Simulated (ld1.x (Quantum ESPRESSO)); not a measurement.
PBE PAW dataset for Lu (Z = 71), scalar-relativistic all-electron reference.

* Element: lutetium
* Generator: ld1.x (Quantum ESPRESSO) 7.5
* Type: PAW
* Functional: PBE
* Relativity: scalar-relativistic
* Frozen core: [Kr] 4d10
* Valence charge: 25
* Reference configuration: 4f14 5s2 5p6 5d1 6s2 6p0
* Partial waves: 5s (bound): rcut 1.50, rcutus 1.80 bohr; 6s (bound): rcut 1.50, rcutus 1.80 bohr; 5p (bound): rcut 1.85, rcutus 2.45 bohr; 6p (bound, empty): rcut 1.85, rcutus 2.45 bohr; 5d (bound): rcut 2.10, rcutus 2.40 bohr; 5d channel at 0.3 Ry: rcut 2.10, rcutus 2.40 bohr; 4f (bound): rcut 0.50, rcutus 0.60 bohr; 4f channel at 4.25 Ry: rcut 0.50, rcutus 0.60 bohr
* Local potential: all-electron potential smoothed inside 1.50 bohr (lloc = -1)
* Core correction: Bessel-smoothed model core, default radius (core density twice the valence density)
* Augmentation charge: PSQ, radius 0.35 bohr

All-electron outer shells of the reference configuration (PBE, scalar-relativistic, ld1.x):

| shell | level (eV) | outermost node (bohr) | outermost maximum (bohr) |
| --- | --- | --- | --- |
| 4p | -358.18 | 0.25 | 0.47 |
| 4d | -191.92 | 0.23 | 0.48 |
| 5s | -61.06 | 0.57 | 1.04 |
| 5p | -31.66 | 0.61 | 1.19 |
| 4f | -9.62 | – | 0.47 |
| 6s | -4.66 | 1.41 | 3.08 |
| 5d | -1.75 | 0.68 | 1.84 |
| 6p | -1.34 | 1.73 | 4.26 |

Does the generator finish with these settings?

No. ld1.x (Quantum ESPRESSO) 7.5 stopped with "find_q: too many iterations": no Bessel wave vectors were found for the pseudised augmentation function at its matching radius.

Timing: the run behind this lasted 0.27 s of wall time on one thread (processor not recorded).
